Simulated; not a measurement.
`CB(O[SiH3])O[SiH3]` + NH₃ → `CB(N)O[SiH3]` + `O[SiH3]`  (ligand exchange at a B–O bond)

Isolated molecules relaxed with PBE0-D4/def2-TZVP; ΔE leaves out vibrations. CBS: MP2 limit from def2 TZ/QZ plus the TZ coupled-cluster correction, frozen cores. This one scheme is used for every species. DFT in def2-TZVPP. B3LYP here is the variant with VWN-RPA as its local correlation; programs differ in this. One conformer a species, not always the lowest.

| level | ΔE (kJ/mol) | difference from CCSD(T)/CBS |
| --- | --- | --- |
| PBE-D4 | 12.9 | -4.6 |
| r2SCAN-D4 | 16.0 | -1.5 |
| PBE0-D4 | 14.5 | -3.0 |
| B3LYP-D4 | 20.0 | 2.5 |
| ωB97X-V | 16.3 | -1.2 |
| ωB97M-V | 16.1 | -1.4 |
| B2PLYP | 14.1 | -3.4 |
| PBE | 8.2 | -9.3 |
| r2SCAN | 14.4 | -3.1 |
| PBE0 | 10.1 | -7.4 |
| B3LYP | 12.5 | -5.0 |
| HF/def2-TZVPP | 20.8 | 3.3 |
| MP2/def2-TZVPP | 14.3 | -3.2 |
| SCS-MP2/def2-TZVPP | 15.3 | -2.2 |
| CCSD/def2-TZVPP | 16.9 | -0.6 |
| CCSD(T)/def2-TZVPP | 16.8 | -0.7 |
| HF/def2-QZVPP | 21.8 | 4.3 |
| MP2/def2-QZVPP | 15.0 | -2.5 |
| SCS-MP2/def2-QZVPP | 15.9 | -1.6 |
| HF/CBS(def2) | 21.9 | 4.4 |
| MP2/CBS(def2) | 14.9 | -2.6 |
| CCSD/CBS(def2) | 17.6 | 0.1 |
| CCSD(T)/CBS | 17.5 | 0 |

Largest T1 diagnostic among the species: 0.012.

In def2-TZVPP, CCSD(T) changes the Hartree–Fock value by −4.0 kJ/mol (the triples alone add −0.1 kJ/mol) and MP2 changes it by −6.6 kJ/mol. The D4 term adds +7.5 kJ/mol with B3LYP and +4.5 kJ/mol with PBE0; it sums over pairs of atoms, weighted by their polarisabilities, and B3LYP, whose exchange is more repulsive, gets the larger term.

CCSD(T)/CBS has its own doubt, a few kJ/mol and more with outer-core shells, so smaller differences from it don't rank the levels.

Wall-clock times of runs on species here (4 to 15 atoms): PBE-D4/def2-TZVPP single point (4 runs), 1.1 to 7 s each on 2 to 4 threads, plus one NVIDIA H100 GPU for one of the runs; PBE0-D4/def2-TZVP relaxation (4 runs), 2.4 to 94 s each on 2 to 4 threads, plus one NVIDIA H100 GPU for one of the runs. The processor was AMD EPYC 7R13 (where recorded). Some hosts and some GPUs were shared with other jobs. The program was a development build.
